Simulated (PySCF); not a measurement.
Predicted microwave data (PBE0-D3(BJ)/def2-SVP geometry optimisation, gas phase (PySCF 2.14.0)) for one isomer of C7H9F:

- Rotational constants: A = 3417, B = 1331, C = 963.8 MHz
- Dipole components: |μa| = 0.23 D, |μb| = 1.55 D, |μc| = 0.00 D
- Inertial defect: -3.20 u·Å²
- κ: -0.70

**Question.** Which structure is it? (One computed conformer of each.)
A. `[CH3:1][CH2:2][C:3]1=[CH:4][CH2:5][C:6]([F:7])=[CH:8]1` with C1–C2–C3–C4 -114°
B. `[CH2:1]=[C:2]1[CH2:3][C@@H:4]([F:5])/[C:6]1=[CH:7]/[CH3:8]` with C1–C2–C3–C4 -162°, C2–C3–C4–F5 -131°, C3–C4–C6–C7 -158°, C1–C2–C6–C4 161°
C. `[CH2:1]=[CH:2]/[CH:3]=[C:4](/[F:5])[C:6](=[CH2:7])[CH3:8]` with C1–C2–C3–C4 179°, C3–C4–C6–C7 -179°

**Answer.** C. It is C=C/C=C(/F)C(=C)C, an asymmetric top, point group Cs. The candidates at the same level (rigid rotor, commonest isotopes):

```csv
SMILES,A (MHz),B (MHz),C (MHz),μa (D),μb (D),μc (D),Δ (u·Å²),point group,rotor
C=C1C[C@@H](F)/C1=C/C,2591,1839,1128,1.17,0.65,0.55,-21.75,C1,asymmetric top
CCC1=CCC(F)=C1,4522,1240,1041,0.87,0.77,0.06,-33.90,C1,asymmetric top
C=C/C=C(/F)C(=C)C,3417,1331,963.8,0.23,1.55,0.00,-3.20,Cs,asymmetric top
```

`CCC1=CCC(F)=C1` has A 32 % too high; `C=C1C[C@@H](F)/C1=C/C` has B 38 % too high. In the right answer the mirror of this Cs structure is the ab plane, so μc vanishes by symmetry. No structure here is proved a minimum.

Time and hardware: 3 timed runs behind this (PBE0-D3(BJ)/def2-SVP geometry optimisation; inputs of 17 atoms) took 49 s to 3.6 min of wall time each, on one thread of Arm Neoverse V2 or Intel Xeon Platinum 8488C (where recorded). Some hosts were shared with other jobs, which can slow a run.
